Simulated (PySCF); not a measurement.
# NaAt and its ions

RHF-CCSD(T); PySCF, scalar-relativistic core potentials, basis sets Na cc-pVDZ, At cc-pVDZ-PP with ECP60. Neutral (RHF): singlet (closed shell), Re = 2.853 Å, ωe = 232 cm⁻¹, De = 2.84 eV.

NaAt⁺ (UHF): doublet (π ↑), Re = 3.275 Å, ωe = 127 cm⁻¹. The energies at the minima are -423.41205 hartree for NaAt and -423.14344 for NaAt⁺.

(1) Work out the adiabatic ionisation energy, without and with harmonic zero-point energies (1 hartree = 27.2114 eV, 1 eV = 8065.5 cm⁻¹), and the change of the bond length.

Correlated steps freeze 5 core orbitals. Correlated levels converge slowly with the basis: in double zeta they bind strong bonds too weakly, by up to about 1 eV, and carry superposition errors of some tenths. These are scalar-relativistic numbers at best; spin–orbit coupling would shift them, the dissociation energy most. Where the molecule has an RHF reference, its open-shell atoms are computed with UHF. States were picked by a PBE0 search and need not be the measured ground states.

Neutral and ion stand on different kinds of reference determinant, which adds to the error of the difference.

## Answers

(1) At CCSD(T): 0.26861 hartree = 7.309 eV between the minima; the zero-point term (127.0 − 232.0)/2 cm⁻¹ = -0.007 eV makes it 7.303 eV. Re changes by +42.2 pm against the neutral. The electron leaves a π orbital, and the ion is left as a loose complex of an ion and an atom.
